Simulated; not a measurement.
Reactions of F2HSb (`[F][SbH][F]`).

Program: an electronic-structure code. Geometries: PBE0-D4/def2-TZVP. ΔE: electronic, gas phase. CCSD(T)/CBS adds triple-zeta CCSD(T) − MP2 to the extrapolated MP2 energy (def2 sets, frozen cores). This one scheme is used for every species. Open shells (•) are unrestricted, without spin–orbit coupling. def2 core potentials past Kr. For Sb outer-core shells are correlated without core-valence functions, which leaves a few kJ/mol of doubt a bond. Each species was taken in one conformer, which may not be the lowest.

Task: Order these by ΔE at CCSD(T)/CBS, lowest first. (Best estimate.)
A. `[F][SbH][F]` + `[SiH3]`• → `[F][Sb][F]`• + SiH₄
B. `[F][SbH][F]` + `[CH3][Al]([OH])[SiH3]` → `[F][SbH][SiH3]` + `[CH3][Al]([OH])[F]`
C. `[F][SbH][F]` + SiH₄ → `[F][SbH][SiH3]` + H–F
D. `[F][SbH][F]` + `CO[SiH2]S[SiH2]OC` → `C[O][SbH][F]` + `CO[SiH2]S[SiH2]F`

Result: B (-37.3 kcal/mol), A (-27.8 kcal/mol), D (-4.9 kcal/mol), C (+7.6 kcal/mol).

Largest T1 diagnostic: 0.017, for `[F][Sb][F]`•.

Wall-clock times of runs on species here: PBE0-D4/def2-TZVP vibrational analysis (9 runs), 1.2 s to 2.7 min each. They ran on 2 to 4 threads of various AMD EPYC, Arm Neoverse and Intel Xeon processors (where recorded). Some shared hosts; development build.
